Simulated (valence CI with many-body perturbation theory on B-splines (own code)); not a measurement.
**Missing levels of Ts CIV**

Level of theory: configuration interaction combined with many-body perturbation theory (CI+MBPT): four valence electrons over a frozen Dirac-Fock core [Ne], a basis of 11 s, 11 p, 10 d, 8 f, 5 g, 2 h functions for each j, with the one-electron correlation potential Σ1, the two-electron term Σ2, the three-electron term Σ3, Breit, model QED; selected CI, second order for the rest, scaled by the run's own slope (own B-spline code, finite nucleus).

The last digits are not significant, and no measured levels were compared; by estimate large intervals hold to a few tenths of a per cent, small ones and those within an open d or f shell to about a per cent. Among the levels kept, up to 930 cm⁻¹ of a level comes from second order outside the variational space, and about a tenth of that is noise between levels of different J, which matters for small intervals. The start configuration was taken from a lighter ion of the sequence.

```
                     Level  E (eV)
        (3s^2 3p1/2^2) J=0     0.0
    (3s^2 3p1/2 3p3/2) J=1  3866.4
    (3s^2 3p1/2 3p3/2) J=2  3879.0
    (3s 3p1/2^2 3p3/2) J=2  4196.9
    (3s 3p1/2^2 3p3/2) J=1  4238.6
    (3s^2 3p1/2 3d3/2) J=2  4259.6
    (3s^2 3p1/2 3d3/2) J=1       ?
    (3s 3p1/2^2 3d3/2) J=1  4601.1
    (3s 3p1/2^2 3d3/2) J=2  4616.2
    (3s^2 3p1/2 3d5/2) J=2       ?
    (3s^2 3p1/2 3d5/2) J=3       ?
    (3s 3p1/2^2 3d5/2) J=3  5294.2
    (3s 3p1/2^2 3d5/2) J=2  5323.5
        (3s^2 3p3/2^2) J=2  7767.8
        (3s^2 3p3/2^2) J=0       ?
(3s 3p1/2 3p3/2^2) J=2 [a]       ?
    (3s 3p1/2 3p3/2^2) J=3  8077.6
    (3s 3p1/2 3p3/2^2) J=0       ?
(3s 3p1/2 3p3/2^2) J=2 [b]  8118.5
(3s 3p1/2 3p3/2^2) J=1 [a]  8123.7
```

Levels are named by their leading jj configuration (3d3/2^4 stands for four electrons in 3d with j = 3/2), which in mixed levels can hold well under half, so a name can repeat and another be missing. Letters in brackets count levels of one name in rising energy.

Q: The levels stand in rising order. What does the calculation give for the missing energies?

A: (3s^2 3p1/2 3d3/2) J=1 4357.2; (3s^2 3p1/2 3d5/2) J=2 4962.4; (3s^2 3p1/2 3d5/2) J=3 4968.0; (3s^2 3p3/2^2) J=0 7804.5; (3s 3p1/2 3p3/2^2) J=2 [a] 8042.5; (3s 3p1/2 3p3/2^2) J=0 8093.5.

The calculation behind this took 2.3 min of wall time on one thread of Intel Xeon Platinum 8488C (Sapphire Rapids). The host was shared, so the time is rough.
